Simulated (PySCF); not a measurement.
Work out the structure from these simulated measurements.

Formula: C9H9N.

| Property | Result |
| --- | --- |
| UV, first state | lowest singlet excitation: 5.31 eV (233 nm, f = 0.000) [TDDFT B3LYP/def2-SVPD] |
| 1H NMR | chemical shifts (computed TMS as zero) by class: 7.53 (2 H), 7.47 (2 H), 7.47 (1 H), 2.60 (2 H), 2.20 (2 H) ppm [GIAO PBE0/pcSseg-1] |
| Triplet | lowest triplet excitation (Tamm–Dancoff): 4.11 eV [TDA B3LYP/def2-SVPD] |
| Dipole | 3.81 D [B3LYP/def2-SVPD] |
| UV, strongest line | among the 10 lowest singlet transitions: S6 at 6.76 eV (183 nm, f = 0.550) [TDDFT B3LYP/def2-SVPD] |
| Valence photoelectron | vertical ionisation energy: 9.10 eV [ΔSCF B3LYP/def2-SVPD] |
| Polarisability | 105.8 au [B3LYP/def2-SVPD] |
| Rotational structure | rotational constants A, B, C: 2.570, 0.908, 0.758 GHz [PBE0-D3(BJ)/def2-SVP] |
| 13C NMR | chemical shifts (computed TMS as zero) by class: 143.0 (1 C), 135.1 (2 C), 134.6 (2 C), 133.4 (1 C), 123.7 (1 C), 34.8 (1 C), 22.5 (1 C) ppm [GIAO PBE0/pcSseg-1] |
| NMR, other nuclei | isotropic shieldings of nuclei other than C and H, by class: -43 (1 N) ppm [GIAO PBE0/pcSseg-1] |

The electronic properties come from PySCF, for the isolated species, density fitting. Levels stand in brackets. Isolated species at its PBE0-D3(BJ)/def2-SVP geometry (one conformer only). NMR classes are plain means over equivalent atoms (diastereotopic ones count apart unless rotation or inversion swaps them), as if these changed places fast.

**Question.** Give a SMILES that accounts for the data.

**Answer.** Numbering: `[N:1]#[C:2][CH2:3][CH2:4][c:5]1[cH:6][cH:7][cH:8][cH:9][cH:10]1`. Its formula, C9H9N, gives 6 degrees of unsaturation: 1 ring and 5 π bonds in the structure found (Kekulé form). 9 carbons fall into 7 classes; from least to most shielded: substituted aromatic carbon [C5] (143.0 ppm), aromatic CH carbon [C6/C10] (135.1 ppm, 2 C, up to 3.1 ppm apart in this geometry), aromatic CH carbon [C7/C9] (134.6 ppm, 2 C), aromatic CH carbon [C8] (133.4 ppm), nitrile carbon [C2] (123.7 ppm), benzylic-type carbon [C4] (34.8 ppm), sp3 carbon next to a nitrile [C3] (22.5 ppm). Hydrogen classes from least to most shielded: 2 H on the meta carbons, C7/C9 (7.53 ppm), 2 H on the ortho carbons, C6/C10 (7.47 ppm), 1 H on the para carbon, C8 (7.47 ppm), 2 H on a benzylic-type carbon, C4 (2.60 ppm), 2 H on an sp3 carbon next to a nitrile, C3 (2.20 ppm). The other shieldings belong to: -43 ppm, nitrile nitrogen [N1]. The first electron is taken from the HOMO, whose largest Löwdin shares are 0.24 on an aromatic CH carbon, 0.23 on the substituted aromatic carbon and 0.11 on each of 2 atoms of one kind (aromatic CH carbon). The optimised geometry has point group C1 and is an asymmetric top. Structure: 3-phenylpropionitrile (`N#CCCc1ccccc1`). Computed isomers that give other values at the same levels: `C#C/C(C#N)=C\CC(=C)C` (rotational constant A: 2.086 GHz; this holds for the one conformer computed); `NCC#Cc1ccccc1` (rotational constant A: 4.548 GHz; this holds for the one conformer computed); `C=C/C=C\c1ccncc1` (13C chemical shifts (computed TMS as zero) by class: 156.0 (2 C), 148.8 (1 C), 141.8 (1 C), 140.8 (1 C), 136.6 (1 C), 130.8 (1 C), 128.2 (2 C) ppm). The assignments are read from this structure; whether some other isomer fits the data as well wasn't checked.

The values belong to the conformer `[N:1]#[C:2][CH2:3][CH2:4][c:5]1[cH:6][cH:7][cH:8][cH:9][cH:10]1`: C2–C3–C4–C5 65°, C3–C4–C5–C6 -88°.

Wall time of the runs with 19 atoms in the input: PBE0/pcSseg-1 NMR shielding (2 runs), 35 to 38 s each; PBE0-D3(BJ)/def2-SVP geometry optimisation (3 runs), 84 s to 3 min each; TDDFT B3LYP/def2-SVPD, 4.8 min. They ran on one thread (processor not recorded). The times give a sense of scale, and aren't a controlled comparison.
